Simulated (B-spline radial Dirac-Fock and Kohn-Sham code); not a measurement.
**Subshell photoionisation cross sections of No against photon energy**

System: atomic nobelium, configuration [Rn] 5f14 7s2.

Calculated with a radial finite-basis atomic code, using a relativistic central-field model (Hartree-Slater potential of the initial state, Latter tail, multipole expansion of the photon field, Dirac-Fock thresholds). Values are in kb; a dash marks an energy below the computed threshold.

```
hν (eV)      3s    3d3/2    3d5/2    4p3/2     6p1/2
   57.7       –        –        –        –      3860
    185       –        –        –        –       113
    189       –        –        –        –       106
    212       –        –        –        –      75.8
    331       –        –        –        –      21.7
   1200       –        –        –        –      2.17
   1330       –        –        –        –      1.94
   1460       –        –        –        –      1.75
   3310       –        –        –     41.8     0.660
   4880       –        –      190     21.3     0.386
   5050       –     72.4      172     20.0     0.368
  18500    2.06     2.66     3.13     1.29    0.0378
  19700    1.85     2.16     2.53     1.11    0.0332
  22400    1.46     1.41     1.62    0.808    0.0254
  31300   0.774    0.448    0.496    0.346    0.0123
  33500   0.678    0.354    0.389    0.290    0.0106
  46200   0.354    0.114    0.120    0.122   0.00503
  70400   0.143   0.0250   0.0249   0.0374   0.00180
 106000  0.0573  0.00567  0.00533   0.0114  0.000640
 134000  0.0334  0.00242  0.00221  0.00568  0.000349
```

At 134000 eV the multipoles beyond E1 give 12.5 % of 3s, 60.1 % of 3d3/2, 62.8 % of 3d5/2, 38.9 % of 4p3/2, 30.8 % of 6p1/2.

Run: 5.9 s of CPU time on 1 thread of Intel(R) Xeon(R) 6975P-C (shared host), peak memory 0.49 GiB.
